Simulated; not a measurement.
N II, configuration 1s1 2s2 2p2 3p1 (not the ground configuration).

Method: scalar-relativistic Kohn-Sham, r2SCAN, spin-polarised, spherical densities, finite nucleus; open shells are filled with parallel spins first; meta-GGA in the generalised Kohn-Sham scheme; Fermi nuclear charge, rms radius 2.5582 fm; computed with a radial shooting solver on a logarithmic mesh with Libxc functionals.

Energy parts (eV):
total: -1048.922
kinetic: 1047.099
electron-nucleus: -2391.625
Hartree: 426.701
exchange-correlation: -131.098

Orbitals (lengths in bohr, moments of r in powers of bohr; r(max) is where P^2 peaks; r(90%) holds 90 % of the orbital's charge):
1s up: occ. 1; eigenvalue (eV) -489.6259; r(90%) 0.389; r(max) 0.1433; <r^2> 0.06390
2s up: occ. 1; eigenvalue (eV) -50.7785; r(90%) 1.66; r(max) 0.8710; <r^2> 1.346
2s down: occ. 1; eigenvalue (eV) -43.3348; r(90%) 1.78; r(max) 0.9185; <r^2> 1.531
2p up: occ. 2; eigenvalue (eV) -38.9998; r(90%) 1.63; r(max) 0.7382; <r^2> 1.212
3p up: occ. 1; eigenvalue (eV) -7.2428; r(90%) 5.89; r(max) 3.491; <r^2> 18.00

The highest occupied level is 3p up at -7.243 eV. The spin density at the nucleus is 110.6 e/bohr^3 (1s 109.6, 2s 1.0). Spin moment in Bohr magnetons: 4. The electron density at the nucleus is 125.4 e/bohr^3 (large components only). The density falls to 0.001 e/bohr^3 at r = 4.41 bohr.

Empty levels of this run are not shown, since the potential may be unsettled where no density lies.

Timing: the run behind this took 0.47 s (wall time) on one thread (processor not recorded).
